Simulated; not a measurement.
**Question.** Name a neutral molecule of B, C, O and H with LUMO energy (B3LYP/def2-TZVPP) between -0.35 and -0.05 eV and LUMO energy (PBE0/def2-TZVPP) between 0.15 and 0.45 eV (PBE0-D4/def2-TZVP geometry).

**Answer.** `OB1CC1` (-0.06 eV, 0.17 eV); `BC(O)O` (-0.21 eV, 0.16 eV); `BC(O)CC` (-0.13 eV, 0.22 eV); `C=COBO` (-0.07 eV, 0.19 eV); `BC(O)OC` (-0.11 eV, 0.24 eV). Other molecules can fit too; these were computed, each in one conformer that needn't be the lowest.

B3LYP here is the variant with VWN-RPA as its local correlation; programs differ in this.

Wall times of runs on species here: PBE0-D4/def2-TZVP vibrational analysis (4 runs), 37 s to 2.6 min each. They ran on 2 to 4 threads of various AMD EPYC and Arm Neoverse processors (where recorded). Some shared hosts; development build.
